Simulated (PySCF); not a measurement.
A GIAO shielding run with PySCF 2.14.0 with density-fitted response routines (density fitting, scalar relativity only through the core potential, gas phase) on [W(OH)(CO)5]- (SMILES [O+]#[C-]->[W-]([OH])(<-[C-]#[O+])(<-[C-]#[O+])(<-[C-]#[O+])<-[C-]#[O+]):

```
$ OMP_NUM_THREADS=1 python probes_run.py task.json out

{"job": {"kind": "nmr", "xc": "PBE0", "basis": {"default": "pcSseg-1", "W": "def2-TZVP"}}, "charge": -1, "multiplicity": 1}
W      0.035648    -0.037129     0.147176
O      0.027124    -0.088425     2.279757
H     -0.659772     0.502515     2.599301
C      0.086231    -0.024103    -1.847785
O      0.104200    -0.006869    -3.015647
C      2.098083    -0.038028     0.116319
O      3.245232    -0.040128     0.001346
C     -2.012941    -0.068713     0.004371
O     -3.154670    -0.096408    -0.170334
C      0.039147     2.016896     0.062681
O      0.056034     3.162547    -0.083975
C      0.071535    -2.096099     0.043760
O      0.094769    -3.238145    -0.114780
```

Hardware: 1 thread of an Intel Xeon 6975P-C, shared host. The job also computes population analyses, field gradients.

(1) How large is the calculation?

(2) How long does it take, and how much memory does it need?

(3) And these other runs on the same molecule and hardware: GIAO shielding at B3LYP/pcSseg-1 (def2-TZVP on W)?

Results:

(1) 94 electrons, 232 basis functions and 1222 auxiliary functions.

(2) 53 s of wall time, with 16 SCF cycles and 5 response iterations; peak memory 1.3 GiB. Times on a shared host scatter by some tens of per cent.

(3) B3LYP/pcSseg-1 (def2-TZVP on W): 232 functions, 36 s.
